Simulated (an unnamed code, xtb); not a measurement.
## CH5F2Si2+: where a starting geometry ends

The starting geometry of this gas-phase singlet was built from a drawn formula by distance geometry and a force field; its bonds are those of `[CH2+][SiH2][SiH](F)F`.

```yaml
atoms:
  - { symbol: C, position_ang: [0.4661, -2.6492, -0.7898] }
  - { symbol: F, position_ang: [-1.9182, 0.4769, -0.9398] }
  - { symbol: F, position_ang: [-0.1067, 0.6919, -2.7726] }
  - { symbol: Si, position_ang: [0.8721, -1.0148, -0.2110] }
  - { symbol: Si, position_ang: [-0.3102, 0.6814, -1.2435] }
  - { symbol: H, position_ang: [-0.4200, -3.2097, -0.2483] }
  - { symbol: H, position_ang: [0.8893, -3.1079, -1.6555] }
  - { symbol: H, position_ang: [2.3868, -0.8239, -0.4517] }
  - { symbol: H, position_ang: [0.7081, -0.9568, 1.2976] }
  - { symbol: H, position_ang: [0.1497, 1.9875, -0.6718] }
```

Task: Where would you expect an optimisation with r2SCAN-D4/def2-SVP to take it?

Result: New bonds form, giving a structure with F3 bridging Si5 and Si4, given below by its coordinates. Distances that change by over a tenth: F3–Si5 (1.54 → 1.81 Å), Si4–Si5 (2.31 → 2.70 Å). Contacts that close: C1–Si5 (3.45 → 1.85 Å), F3–Si4 (3.23 → 1.85 Å).

The energy falls by 3.34 eV over 38 steps:

```
step  E − E(last) (eV)
   1             3.342
   5             2.437
   9             1.301
  13             0.911
  17             0.896
  22             0.857
  26             0.781
  30             0.532
  34             0.005
  38             0.000
```

Final geometry (Å):

```yaml
atoms:
  - { symbol: C, position_ang: [-0.2194, -1.6036, -0.4170] }
  - { symbol: F, position_ang: [-0.8567, -0.2829, -2.9265] }
  - { symbol: F, position_ang: [0.9901, 0.4708, -1.1828] }
  - { symbol: Si, position_ang: [1.5646, -1.0464, -0.2999] }
  - { symbol: Si, position_ang: [-0.7247, -0.0881, -1.3557] }
  - { symbol: H, position_ang: [-0.7213, -1.7107, 0.5600] }
  - { symbol: H, position_ang: [-0.3682, -2.5325, -0.9950] }
  - { symbol: H, position_ang: [2.5463, -1.6271, -1.2329] }
  - { symbol: H, position_ang: [2.0463, -0.5122, 0.9865] }
  - { symbol: H, position_ang: [-1.5398, 1.0081, -0.8232] }
```

From the same start GFN2-xTB ends elsewhere, at `F[SiH](F)C[SiH2+]`.

No frequencies were run, so the end isn't proven a minimum. Run with the unnamed code, 85 s on 2 threads of Intel(R) Xeon(R) Platinum 8375C CPU @ 2.90GHz (Ice Lake) (shared host).
